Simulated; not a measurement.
Species: Be3+. Configuration: 2p1 (not the ground configuration).

Calculated with a radial shooting solver on a logarithmic mesh with Libxc functionals: scalar-relativistic Kohn-Sham, PBEsol, spin-polarised, spherical densities, point nucleus; open shells are filled with parallel spins first.

Energy parts (Ry):
total: -3.97248
kinetic: 3.95671
electron-nucleus: -7.95693
Hartree: 0.72343
exchange-correlation: -0.69569

Orbitals (lengths in bohr, moments of r in powers of bohr; r(max) is where P^2 peaks):
orbital  occ.  eigenvalue (Ry)   <1/r>  r(max)
1s up       0        -15.06942   3.933  0.2558
2p up       1         -3.45526  0.9946   1.005
3d up       0         -1.28604  0.4247   2.357

The highest occupied level is 2p up at -47.011 eV. The configuration is held as typed, so some empty levels lie below it. Spin moment in Bohr magnetons: 1. Summed over all electrons, <r^2> = 1.894 bohr^2, which gives a Langevin (diamagnetic) susceptibility term of -1.5 x 10^-6 cm^3/mol.

Time and hardware: the calculation behind this took 0.03 s (wall time) on one thread (processor not recorded).
